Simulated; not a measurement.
Forces on Er(fmdH)3 (C3H9ErN6) at its r2SCAN-D4/def2-SVP geometry. Total charge 0; quartet.

In the def2 sets Er takes a core potential; there is no spin–orbit coupling. With an open 4f shell the SCF may have ended on a state above the lowest. No other spin state of charge 0 was run.

PBE-D4/def2-TZVP, largest force 0.45 eV/Å:

```xyz
19
positions Å, forces eV/Å
Er   -0.005    0.035   -0.006   -0.008    0.045   -0.009
N     1.888    0.604    1.234    0.008    0.073    0.127
C     2.687   -0.048    0.400    0.414   -0.023    0.121
N     2.136   -0.628   -0.657    0.009   -0.054   -0.185
H     2.355    1.008    2.039    0.034    0.020    0.058
H     3.781   -0.113    0.586   -0.101    0.017   -0.028
H     2.789   -1.113   -1.262    0.039   -0.055   -0.023
N    -1.497    1.753    0.512   -0.048    0.029    0.154
C    -1.300    2.342   -0.659   -0.197    0.351   -0.109
N    -0.435    1.781   -1.492    0.039    0.002   -0.147
H    -2.168    2.217    1.115   -0.053    0.007    0.030
H    -1.843    3.272   -0.933    0.050   -0.082    0.026
H    -0.324    2.263   -2.377    0.019    0.030   -0.053
N    -0.851   -1.696    1.312    0.010    0.044    0.191
C    -1.386   -2.297    0.258   -0.223   -0.386    0.009
N    -1.251   -1.712   -0.924   -0.018   -0.017   -0.158
H    -0.991   -2.181    2.191    0.008   -0.049    0.054
H    -1.929   -3.261    0.362    0.047    0.091   -0.007
H    -1.656   -2.226   -1.699   -0.027   -0.044   -0.052
```

PBE0-D4/def2-TZVP, largest force 0.50 eV/Å:

```
Er -0.006 0.037 -0.008
N 0.474 -0.134 -0.061
C 0.013 -0.029 0.018
N 0.452 0.079 0.201
H -0.145 -0.136 -0.283
H -0.407 0.033 -0.075
H -0.217 0.169 0.222
N -0.143 0.395 -0.258
C -0.013 0.023 0.001
N -0.309 0.371 0.031
H 0.228 -0.154 -0.224
H 0.201 -0.344 0.101
H -0.046 -0.151 0.310
N -0.271 -0.398 -0.110
C -0.013 -0.024 0.002
N -0.174 -0.414 0.209
H 0.047 0.153 -0.313
H 0.201 0.357 -0.038
H 0.128 0.168 0.274
```

Wall time of the runs with 19 atoms in the input: PBE-D4/def2-TZVP single point, 6.4 min; PBE0-D4/def2-TZVP single point, 19 min. They ran on 4 threads of Intel Xeon at 2.5 GHz. Launch command: `dft run in.yaml --threads 4 --pin off --events-out ev --progress --plain --max-ram 6963MiB`. The times give a sense of scale, and aren't a controlled comparison. The hosts were shared, so the times are rough. The program was a development build.
